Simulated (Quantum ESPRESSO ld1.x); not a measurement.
All-electron atom: Cf LXXXV in [Ne] 3s2 3p2.

All-electron calculation, scalar-relativistic Kohn-Sham, revPBE, spin-unpolarised, spherical densities, point nucleus. Program: ld1.x of Quantum ESPRESSO 7.5.

Energy parts (eV):
part                      energy
total                  -625480.4
kinetic                 808045.9
electron-nucleus      -1470724.9
Hartree                  43428.0
exchange-correlation     -6229.3

Orbitals (lengths in bohr, moments of r in powers of bohr; <r^-3> diverges for s and p1/2; r(90%) holds 90 % of the orbital's charge):
orbital  occ.  eigenvalue (eV)  <r^-3>  r(90%)      <r^2>
1s          2          -144269       -  0.0231  0.0002166
2s          2         -34115.0       -  0.0804   0.003149
2p          6         -29169.9   64100  0.0796   0.002903
3s          2         -13720.7       -   0.184    0.01812
3p          2         -12303.8   18890   0.191    0.01918
3d          0         -11441.7    2044   0.175    0.01522
4s          0         -7275.35       -   0.334    0.06304

The highest occupied level is 3p at -12303.8 eV. For comparison, the ionisation energy in NIST's Atomic Spectra Database is 13450 eV (theoretical). In exact Kohn-Sham theory the highest level is minus the ionisation energy, but local and semilocal functionals leave it too shallow, through self-interaction and a potential that decays too fast; potentials with the right tail come closer.

Beside tabulated values, note that spin-unpolarised runs miss the spin-polarisation part of the exchange energy of open shells, and scalar-relativistic runs lack spin-orbit coupling.

Time and hardware: the run behind this took 0.69 s on one thread of Intel Xeon at 2.6 GHz. The host was shared with other jobs, which can slow a run.
